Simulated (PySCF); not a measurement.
**C3H12AsB: core ionisation energies**

Compound: B(AsMe3)H3, C3H12AsB.
Z-matrix (Å and degrees, PBE0-D3(BJ)/def2-SVP geometry), rows numbered from 1:
```
B 
As  1  2.0188
C   2  1.9340  1  115.07
C   2  1.9345  1  115.50  3   119.92
C   2  1.9342  1  115.43  3  -119.93
H   3  1.0991  2  111.46  1  -179.65
H   3  1.0988  2  108.67  1    59.30
H   3  1.0990  2  108.78  1   -58.55
H   4  1.0989  2  108.82  1   -59.16
H   4  1.0989  2  108.74  1    58.78
H   4  1.0991  2  111.37  1   179.79
H   5  1.0988  2  108.82  1   -58.52
H   5  1.0987  2  108.74  1    59.45
H   5  1.0991  2  111.29  1  -179.57
H   1  1.2237  2  104.13  3    62.46
H   1  1.2237  2  104.26  3   -57.49
H   1  1.2234  2  104.47  3  -177.79
```

The calculation used PySCF 2.14.0, delta-SCF UKS SCAN, pcX-2 on the ionised atom, pcseg-1 elsewhere, spin-free X2C. Each binding energy is the total energy of the core-ionised species, with the hole localised on one atom, minus that of the ground state; both are solved self-consistently, so orbital relaxation is included.

Question: What binding energy does each computed site have?

Answer: 
```
 atom(s)                  environment  level  binding energy (eV)  count
      B1   boron bonded to As and 3 H   B 1s               193.13      1
C3/C4/C5  carbon bonded to As and 3 H   C 1s               290.84      3
```

Question: Which photon energy gives electrons from B 1s of B1 a kinetic energy of 50 eV, and what is their de Broglie wavelength?

Answer: hν = 193.13 + 50 = 243.13 eV, recoil neglected; λ = 12.264 Å/√(E/eV) = 1.73 Å.

Question: Express the binding energy of B 1s of B1 in atomic units and per mole.

Answer: 193.13 eV = 7.0974 Eh = 18634 kJ/mol.

The first atom of each set that the bonding makes equivalent was ionised and stands for the set. No level of arsenic is listed. Isolated species at its PBE0-D3(BJ)/def2-SVP geometry, gas phase.

The PySCF run behind this (17 atoms in its input) took 23 s of wall time on one thread of Arm Neoverse V1, with a peak memory of 0.57 GiB. The host was shared with other jobs, which can slow a run.
